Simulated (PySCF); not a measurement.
Level of theory: PBE-D3(BJ)/def2-TZVP // PBE0-D3(BJ)/def2-TZVP run with PySCF. Gas-phase values, no solvent. One relaxed conformer stands for a flexible species; it need not be the lowest. 

Reference species (SMILES): `B=C=BB` (neutral, multiplicity 1).

```
Quantity                  Result
----------------------  --------
S1 oscillator strength     0.000
LUMO                    -4.22 eV
```

Changed species: `CB1B=B1`.

**Question.** What does the change do to the S1 oscillator strength and LUMO?

**Answer.** the S1 oscillator strength stays essentially unchanged; the LUMO falls by 0.53 eV, to -4.75 eV.
